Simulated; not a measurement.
Two structures of CH$_{7}$ClOSi, singlet, reached by relaxing down either side of one saddle point (PBE0-D4/def2-TZVP). Energies are electronic, without zero-point energy. Program: an electronic-structure code. Basis: def2-TZVPP and def2-QZVPP. Cores are frozen in the correlated methods. Extrapolation: Hartree–Fock as exp(−7.88 √X), correlation as X^−2.97. First:

```tsv
atom	x (Å)	y (Å)	z (Å)
Si1	-0.7710	1.7692	-0.3634
Cl2	1.2638	1.8321	-0.7367
H3	-1.4567	1.1432	-1.5113
H4	-1.0077	1.0522	0.9069
H5	-1.2000	3.1823	-0.2246
H6	0.8105	-0.8335	-1.0871
O7	0.0542	-1.1847	-0.6097
C8	0.5013	-1.6430	0.6475
H9	1.1998	-2.4824	0.5539
H10	0.9819	-0.8476	1.2297
H11	-0.3763	-1.9879	1.1949
```

Second:

Si1  (-1.230, 0.927, 0.003)
Cl2  (2.949, 0.969, -1.046)
H3  (-2.263, 0.258, -0.831)
H4  (-1.713, 0.989, 1.407)
H5  (-0.915, 2.276, -0.514)
H6  (1.741, 0.671, -0.648)
O7  (0.190, 0.077, -0.069)
C8  (0.282, -1.275, 0.345)
H9  (-0.385, -1.911, -0.244)
H10  (1.310, -1.605, 0.192)
H11  (0.033, -1.377, 1.406)
(Å)

(1) Which bonds change from the first to the second?

(2) Give the saddle point's structure and its height above each. (Judge from chemistry; the value comes from the calculation.)

No T1 diagnostic of these runs exceeds 0.011.

Results:

(1) SiH₃Cl ([SiH3][Cl]) + CH₄O ([CH3][OH]) → CH₆OSi ([CH3][O][SiH3]) + HCl; bonds formed: Si1–O7, Cl2–H6; bonds broken: Si1–Cl2, H6–O7.

(2) The calculation gives: 75.7 kJ/mol above the first and 78.8 kJ/mol above the second (CCSD(T) at an estimated basis limit (MP2 extrapolated from triple and quadruple zeta, plus CCSD(T) − MP2 in triple zeta)).
```
11
angstrom
Si -0.7203 1.1166 -0.3218
Cl 1.1754 1.4959 -1.8070
H -1.4850 0.7379 -1.5283
H -1.5811 0.5485 0.7811
H -0.6079 2.5349 0.0684
H 1.2880 0.1167 -0.4766
O 0.5982 -0.0398 0.2399
C 0.3770 -1.3883 0.6752
H 0.2154 -2.0386 -0.1850
H 1.2470 -1.7084 1.2456
H -0.5068 -1.3757 1.3087
```

The step is the kind of ligand exchange by which a precursor binds to a hydroxyl group, or is hydrolysed, in atomic layer deposition of oxides.

Labels in which every atom is bracketed show which atoms are joined, not bond orders.

For scale, one of the runs: CCSD(T)/def2-TZVPP, 244 basis functions, launched by `dft run in.yaml --threads 4 --pin off --events-out ev --progress --plain --max-ram 9574MiB`. The run took 110 s on 4 CPU threads of an Arm Neoverse V2 (shared host), with 4.7 GiB of host memory at its peak.
